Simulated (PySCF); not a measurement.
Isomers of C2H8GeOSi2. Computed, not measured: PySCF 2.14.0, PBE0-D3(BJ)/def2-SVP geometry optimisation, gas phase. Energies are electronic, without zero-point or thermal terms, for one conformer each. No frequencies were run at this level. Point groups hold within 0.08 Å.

Task: Rank from lowest to highest electronic energy at this level (kcal/mol).
A. `[SiH3:1][O:2][SiH2:3][C:4]#[C:5][GeH3:6]` with Si1–O2–Si3–C4 24°
B. `[CH:1]#[C:2][GeH2:3][O:4][SiH2:5][SiH3:6]` with C2–Ge3–O4–Si5 53°, Ge3–O4–Si5–Si6 -52°
C. `[SiH3:1][C:2]#[C:3][SiH2:4][O:5][GeH3:6]` with C3–Si4–O5–Ge6 -12°
D. `[O:1]=[CH:2][Si@@H:3]1[CH2:4][SiH2:5][GeH2:6]1` with O1–C2–Si3–C4 19°, C2–Si3–C4–Si5 -83°, Si3–C4–Si5–Ge6 -21°, C4–Si5–Ge6–Si3 17°, C2–Si3–Ge6–Si5 89°

Result: A (0.0), D (6.5), C (8.9), B (20.7).

As drawn, the lowest has an Si–C bond, which the highest lacks; the highest has an Si–Si bond, which the lowest lacks. Neighbours under 2.5 kcal/mol apart (O=C[Si@@H]1C[SiH2][GeH2]1 and [SiH3]C#C[SiH2][O][GeH3]) can change places with a better method, another conformer or zero-point energy.

```
                    SMILES       E (Eh)  E rel (kcal/mol)  dipole (D)  point group       A, B, C (MHz)
  [SiH3]O[SiH2]C#[C][GeH3]  -2811.00380               0.0        1.23           C1  2971, 434.4, 384.6
 O=C[Si@@H]1C[SiH2][GeH2]1  -2810.99348               6.5        1.90           C1    1953, 1237, 1026
  [SiH3]C#C[SiH2][O][GeH3]  -2810.98961               8.9        1.41            –  2111, 609.5, 481.5
C#[C][GeH2][O][SiH2][SiH3]  -2810.97086              20.7        1.47           C1   1989, 1017, 696.1
```

Run times: 4 timed runs behind this (PBE0-D3(BJ)/def2-SVP geometry optimisation; inputs of 14 atoms) took 87 s to 3.1 min of wall time each, on one thread of Arm Neoverse V2 (where recorded). Some hosts were shared with other jobs.
